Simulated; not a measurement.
Reactions of `[OH][Mg][N]([SiH3])[SiH3]`.

Isolated molecules relaxed with PBE0-D4/def2-TZVP; ΔE leaves out vibrations. CCSD(T)/CBS is the MP2 limit (def2-TZVPP, def2-QZVPP) plus CCSD(T) − MP2 in def2-TZVPP, frozen cores. This one scheme is used for every species, atoms too. DFT in def2-TZVPP. Open shells (•) are unrestricted, without spin–orbit coupling. Spin–orbit coupling would lower the free atoms: a little for O, Si. Bonds to Mg are less sure, by a few kJ/mol each and by 10 to 20 or more in all where they break to atoms, as the def2 sets lack core-valence functions. One conformer a species, not always the lowest.

```tsv
reaction	CCSD(T)/CBS(def2) (eV)
`[OH][Mg][N]([SiH3])[SiH3]` + `CB(C)Cl` → `[SiH3][N]([SiH3])[Mg][Cl]` + `CB(C)O`	-1.21
`[OH][Mg][N]([SiH3])[SiH3]` + H₂ → `[OH][MgH]` + `[SiH3]N[SiH3]`	0.83
`[OH][Mg][N]([SiH3])[SiH3]` + silanol → `[SiH3][O][Mg][N]([SiH3])[SiH3]` + H₂O	-0.45
`[OH][Mg][N]([SiH3])[SiH3]` + dimethylamine → `C[N](C)[Mg][OH]` + `[SiH3]N[SiH3]`	?
`[OH][Mg][N]([SiH3])[SiH3]` + NH₃ → `[NH2][Mg][OH]` + `[SiH3]N[SiH3]`	0.47
`[OH][Mg][N]([SiH3])[SiH3]` → 7 H• + Mg (atom) + N• + O• + 2 Si•	39.45
`[OH][Mg][N]([SiH3])[SiH3]` + `C#CSC` → `[MgH][N]([SiH3])[SiH3]` + `C#CSCO`	?
`[OH][Mg][N]([SiH3])[SiH3]` + `[SiH3]N[SiH3]` → `[SiH3][N]([SiH3])[Mg][N]([SiH3])[SiH3]` + H₂O	0.12
`[OH][Mg][N]([SiH3])[SiH3]` + HCl → `[SiH3][N]([SiH3])[Mg][Cl]` + H₂O	?
`[OH][Mg][N]([SiH3])[SiH3]` + H–F → `[OH][Mg][F]` + `[SiH3]N[SiH3]`	-0.78
```

**Question.** Fill in the missing values. (An estimate is asked.)

**Answer.** The program gave: `[OH][Mg][N]([SiH3])[SiH3]` + dimethylamine → `C[N](C)[Mg][OH]` + `[SiH3]N[SiH3]`: +0.59 eV; `[OH][Mg][N]([SiH3])[SiH3]` + `C#CSC` → `[MgH][N]([SiH3])[SiH3]` + `C#CSCO`: +2.13 eV; `[OH][Mg][N]([SiH3])[SiH3]` + HCl → `[SiH3][N]([SiH3])[Mg][Cl]` + H₂O: -0.85 eV.

Largest T1 diagnostic: 0.013, for `C#CSCO`.

Wall times of runs on species here (2 to 19 atoms): PBE0-D4/def2-TZVPP single point (21 runs), 0.05 to 13 s each on 2 to 4 threads, plus one NVIDIA H100 GPU for 2 of the runs; PBE0-D4/def2-TZVP vibrational analysis (20 runs), 0.15 s to 11 min each on 2 to 4 threads, plus one NVIDIA H100 GPU for one of the runs. They ran on various AMD EPYC, Arm Neoverse and Intel Xeon processors (where recorded). Some hosts and some GPUs were shared, so the times are rough. The program was a development build.
